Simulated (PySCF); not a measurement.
C2H10AlNO (SMILES CNC.[OH][AlH2]), singlet, geometry from GFN2-xTB (such geometries of metal compounds can be far from the true shape); HF/6-31G, polarisability (PySCF).

Input for PySCF:
```python
from pyscf import gto, scf
from pyscf.prop import polarizability

mol = gto.M(
    atom='''
Al   -0.29674755   -0.61384330   -1.01914501
H     0.89489649   -1.60003529   -0.87607340
H    -1.74893362   -1.14589670   -0.85223159
O    -0.09689817    0.67312926   -2.03291056
H     0.01240087    1.34258814   -2.69211692
C     1.11145169    0.94404959    1.04062335
N    -0.15775132    0.25764147    0.85924957
C    -0.37184445   -0.76810834    1.86734763
H     1.22053194    1.35391160    2.05029717
H     1.91544942    0.23330077    0.85137669
H     1.19231011    1.74735216    0.31119287
H    -0.91386980    0.93701849    0.92714473
H    -0.37497140   -0.35866113    2.88253098
H     0.42097546   -1.50903768    1.77986074
H    -1.31927000   -1.26474925    1.66761546
''',
    basis='6-31g',
    verbose=4,
)

mf = scf.RHF(mol)
mf.kernel()
alpha = mf.Polarizability().polarizability()[2, 2]
print('alpha_zz =', alpha)
```

Question: Predict the main parts of the log of this PySCF run.

Answer: 
```
site-packages/pyscf/prop/efg/rhf.py:45: UserWarning: Module EFG is under testing
  warnings.warn('Module EFG is under testing')
site-packages/pyscf/prop/efg/dhf.py:30: UserWarning: Module EFG is under testing
  warnings.warn('Module EFG is under testing')
site-packages/pyscf/prop/zfs/uhf.py:40: UserWarning: Module ZFS is under testing
  warnings.warn('Module ZFS is under testing')
site-packages/pyscf/prop/gtensor/uhf.py:43: UserWarning: Module g-tensor is under testing
  warnings.warn('Module g-tensor is under testing')
site-packages/pyscf/prop/gtensor/uks.py:41: UserWarning: Module g-tensor is under testing
  warnings.warn('Module g-tensor is under testing')
site-packages/pyscf/prop/hfc/uks.py:35: UserWarning: Module HFC is under testing
  warnings.warn('Module HFC is under testing')
site-packages/pyscf/prop/magnetizability/rhf.py:39: UserWarning: Module magnetizability is under testing
  warnings.warn('Module magnetizability is under testing')
site-packages/pyscf/prop/magnetizability/uhf.py:37: UserWarning: Module magnetizability is under testing
  warnings.warn('Module magnetizability is under testing')
site-packages/pyscf/prop/magnetizability/rks.py:37: UserWarning: Module magnetizability is under testing
  warnings.warn('Module magnetizability is under testing')
site-packages/pyscf/prop/magnetizability/uks.py:39: UserWarning: Module magnetizability is under testing
  warnings.warn('Module magnetizability is under testing')
site-packages/pyscf/prop/polarizability/uhf.py:34: UserWarning: Module polarizability is under testing
  warnings.warn('Module polarizability is under testing')
site-packages/pyscf/prop/polarizability/rks.py:29: UserWarning: Module polarizability is under testing
  warnings.warn('Module polarizability is under testing')
site-packages/pyscf/prop/polarizability/uks.py:29: UserWarning: Module polarizability is under testing
  warnings.warn('Module polarizability is under testing')
PySCF version 2.14.0

[INPUT] verbose = 4
[INPUT] num. atoms = 15
[INPUT] num. electrons = 50
[INPUT] charge = 0
[INPUT] spin (= nelec alpha-beta = 2S) = 0
[INPUT] symmetry False subgroup None
[INPUT] Mole.unit = angstrom
[INPUT] Symbol           X                Y                Z      unit          X                Y                Z       unit  Magmom
[...]
nuclear repulsion = 247.822707306542
number of shells = 47
number of NR pGTOs = 174
number of NR cGTOs = 69
basis = 6-31g
ecp = {}

******** <class 'pyscf.scf.hf.RHF'> ********
method = RHF
initial guess = minao
damping factor = 0
level_shift factor = 0
DIIS = <class 'pyscf.scf.diis.CDIIS'>
diis_start_cycle = 1
diis_space = 8
diis_damp = 0
SCF conv_tol = 1e-09
SCF conv_tol_grad = None
SCF max_cycles = 50
direct_scf = True
direct_scf_tol = 1e-13
Set gradient conv threshold to 3.16228e-05
Initial guess from minao.
init E= -453.212750853494
[...]
cycle= 1 E= -452.617511028295  delta_E= 0.595  |g|= 0.635  |ddm|= 3.06
[...]
cycle= 2 E= -452.693597484369  delta_E= -0.0761  |g|= 0.372  |ddm|= 0.833
[...]
cycle= 3 E= -452.720082610087  delta_E= -0.0265  |g|= 0.0479  |ddm|= 0.278
[...]
cycle= 4 E= -452.720857838089  delta_E= -0.000775  |g|= 0.0093  |ddm|= 0.0755
[...]
cycle= 5 E= -452.720887813228  delta_E= -3e-05  |g|= 0.00218  |ddm|= 0.013
[...]
cycle= 6 E= -452.72089016077  delta_E= -2.35e-06  |g|= 0.000556  |ddm|= 0.00485
[...]
cycle= 7 E= -452.720890302117  delta_E= -1.41e-07  |g|= 0.000217  |ddm|= 0.00112
[...]
cycle= 8 E= -452.720890321522  delta_E= -1.94e-08  |g|= 4.14e-05  |ddm|= 0.000389
[...]
cycle= 9 E= -452.720890322659  delta_E= -1.14e-09  |g|= 5.14e-06  |ddm|= 0.000124
[...]
cycle= 10 E= -452.720890322679  delta_E= -2.02e-11  |g|= 1.09e-06  |ddm|= 1.47e-05
[...]
Extra cycle  E= -452.720890322678  delta_E= 6.82e-13  |g|= 4.29e-07  |ddm|= 2.35e-06
converged SCF energy = -452.720890322678
Isotropic polarizability 46.2358804629
Polarizability anisotropy 1.03269404298
alpha_zz = 46.18724749869202
```
